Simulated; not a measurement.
The structure below was handed to an optimiser as a first guess. [W(O)2(OH)]+ (intended: SMILES [O]=[W+](=[O])[OH]), bond O4-H5 stretched by 1.4 A.

```xyz
5

W      0.6787    -0.1622     0.7329
O      1.9750    -0.9145    -0.1441
O     -0.1426    -1.2876     1.7714
O     -0.4964     0.6721    -0.4174
H     -2.0145     1.6924    -1.9430
```
Charge +1, spin multiplicity 1.

Level of theory: PBE/def2-TZVP with def2 ECPs, restricted.

After 15 energy evaluations the energy has fallen by 522.0 kJ/mol and the intended bonds are there. Against the start: Newly counted as bonds: O4–H5 (2.38 → 0.98 Å). The end point (Cs): minimum.

Final geometry:
```xyz
5

W      0.5578     0.1070     0.6432
O      1.6137    -0.7719    -0.3544
O     -0.3500    -1.1094     1.4038
O     -0.5966     0.9700    -0.4805
H     -1.2247     0.8045    -1.2124
```

Spin–orbit coupling is left out, which matters for heavy atoms. Bonds are judged by distance (1.2 times the sum of covalent radii, 1.32 for bridging hydrogen, 1.5 where pieces are held stiffly; atoms across a flat four-ring of two O, N, S or halogen bridges, and doubly bridged s-block atoms, are not joined).

The first relaxation and Hessian took roughly 2.5 core-minutes.
